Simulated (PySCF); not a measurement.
# Finite-field polarisability of N(2+) (nitrogen, charge +2)

[He] 2s2 2p1, 2P determinant. Calculation: PySCF 2.14, in dyall-av3z; scalar relativity by spin-free X2C-1e. Frozen: 1s2. Energy changes in a uniform field (μhartree):

```json
{"axis": "x", "F (au)": "0.0084", "HF": "-99.350", "MP2": "-90.849", "CCSD": "-88.207", "CCSD(T)": "-88.149"}
{"axis": "x", "F (au)": "0.0168", "HF": "-397.374", "MP2": "-363.469", "CCSD": "-352.851", "CCSD(T)": "-352.618"}
{"axis": "y", "F (au)": "0.009", "HF": "-100.670", "MP2": "-94.926", "CCSD": "-91.331", "CCSD(T)": "-91.283"}
{"axis": "y", "F (au)": "0.018", "HF": "-402.646", "MP2": "-379.695", "CCSD": "-365.322", "CCSD(T)": "-365.129"}
```

By symmetry the remaining axis equals x.

(1) Derive α along x at CCSD(T) from the two fields.

(2) And the mean polarisability at each level?

Answers

(1) With ΔE = −αF²/2 − γF⁴/24, α = −(16 ΔE(F) − ΔE(2F))/(6F²) = 2.498 bohr³.

(2) The components xx, yy, zz at CCSD(T) are 2.498, 2.254, 2.498, the third axis being equal by symmetry to one of the two computed. Means: HF 2.706, MP2 2.498, CCSD 2.418, CCSD(T) 2.417 bohr³.
